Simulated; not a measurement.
Isolated molecules relaxed with PBE0-D4/def2-TZVP; ΔE leaves out vibrations. CCSD(T)/CBS is the MP2 limit (def2-TZVPP, def2-QZVPP) plus CCSD(T) − MP2 in def2-TZVPP, frozen cores. This one scheme is used for every species. DFT in def2-TZVPP. B3LYP here is the variant with VWN-RPA as its local correlation; programs differ in this. For Se outer-core shells are correlated without core-valence functions, which leaves a few kJ/mol of doubt a bond. Scalar relativity is left out up to krypton. Each species was taken in one conformer, which may not be the lowest.

Consider the formal exchange of groups at the Se–C bond: `CC(O)(F)[SeH]` + `C=O` → `O=C[SeH]` + `CC(O)F`.

```csv
level,ΔE (kJ/mol),difference from CCSD(T)/CBS
PBE-D4,-57.8,-15.6
r2SCAN-D4,-56.8,-14.6
PBE0-D4,-52.3,-10.1
B3LYP-D4,-52.2,-10.0
ωB97X-V,-44.2,-2.0
ωB97M-V,-43.2,-1.0
B2PLYP,-53.0,-10.8
PBE0,-55.8,-13.6
B3LYP,-58.5,-16.3
HF/def2-TZVPP,-47.9,-5.7
MP2/def2-TZVPP,-43.6,-1.4
SCS-MP2/def2-TZVPP,-43.0,-0.8
CCSD/def2-TZVPP,-42.7,-0.5
HF/def2-QZVPP,-48.5,-6.3
MP2/def2-QZVPP,-43.3,-1.1
CCSD/CBS(def2),-41.8,0.4
CCSD(T)/CBS,-42.2,0
```

Largest T1 diagnostic among the species: 0.015.

The D4 term adds +6.4 kJ/mol with B3LYP and +3.4 kJ/mol with PBE0; it sums over pairs of atoms, weighted by their polarisabilities, and B3LYP, whose exchange is more repulsive, gets the larger term. In def2-TZVPP, CCSD(T) changes the Hartree–Fock value by +4.9 kJ/mol (the triples alone add −0.4 kJ/mol) and MP2 changes it by +4.3 kJ/mol. From PBE to PBE0 (25 % exact exchange), in def2-TZVPP and without D4, ΔE moves by +6.0 kJ/mol.

CCSD(T)/CBS has its own doubt, a few kJ/mol and more with outer-core shells, so smaller differences from it don't rank the levels.

Wall times of runs on species here (4 to 10 atoms): PBE-D4/def2-TZVPP single point (4 runs), 0.4 to 11 s each on 2 to 4 threads; CCSD(T)/def2-QZVPP single point, 7 s on 2 threads; wB97M-V/def2-TZVPP single point (4 runs), 1.2 to 25 s each on 2 to 4 threads; CCSD(T)/def2-TZVPP single point (4 runs), 1 s to 3.7 min each on 2 to 4 threads. They ran on various Arm Neoverse and Intel Xeon processors (where recorded). Some hosts were shared, and the program was a development build.
